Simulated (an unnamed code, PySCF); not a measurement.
Gas-phase reaction (SMILES): CO[Si](N)(OC)OC + O (H2O) -> CO[Si](O)(OC)OC [hydroxy(trimethoxy)silane] + N (NH3); water cleaves one Si-N bond, a model of a ligand-exchange step.

Each molecule is optimised on its own at B3LYP-D3(BJ)/def2-TZVP (unnamed code), one conformer each, not searched for the lowest. Correlated levels leave the core frozen unless marked. No spin-orbit coupling. No relativistic terms. Basis-set limits of correlation are two-point, X^-3; Hartree-Fock from the larger set. The bracket is a focal-point correction in the basis named. Thermal terms are rigid-rotor harmonic-oscillator values from B3LYP-D3(BJ) frequencies (unnamed code or PySCF) at 298.15 K and 1 atm. 1 Eh = 627.5095 kcal/mol.

| species | E, RI-MP2/CBS(cc-pV(T+d)Z,cc-pV(Q+d)Z)+[CCSD(T)-MP2]/cc-pV(T+d)Z (unnamed code) (Eh) | E, PBE-D3(BJ)/def2-TZVPD (unnamed code + dftd3) (Eh) | H - E (Eh) |
|---|---|---|---|
| CO[Si](N)(OC)OC | -690.23005 | -690.57692 | 0.16809 |
| O (H2O) | -76.37659 | -76.38147 | 0.02495 |
| CO[Si](O)(OC)OC | -710.11904 | -710.46451 | 0.15597 |
| N (NH3) | -56.50668 | -56.51114 | 0.03799 |

Work out ΔE and ΔH at 298.15 K at the first level, then ΔH at the second.


1. ΔE = [(-710.11904) + (-56.50668)] - [(-690.23005) + (-76.37659)] = -0.01908 Eh = -12.0 kcal/mol at RI-MP2/CBS(cc-pV(T+d)Z,cc-pV(Q+d)Z)+[CCSD(T)-MP2]/cc-pV(T+d)Z.
2. The terms H - E add up to 0.00092 Eh, so ΔH = (-0.01908 + (0.00092))×627.5095 = -11.4 kcal/mol.
3. At PBE-D3(BJ)/def2-TZVPD the same steps give ΔE = -10.8 and ΔH = -10.3 kcal/mol, a shift of +1.1 from the first level.
4. These values are not checked against measurement here, since the tables used lack a sound gas-phase enthalpy of formation for at least one species.
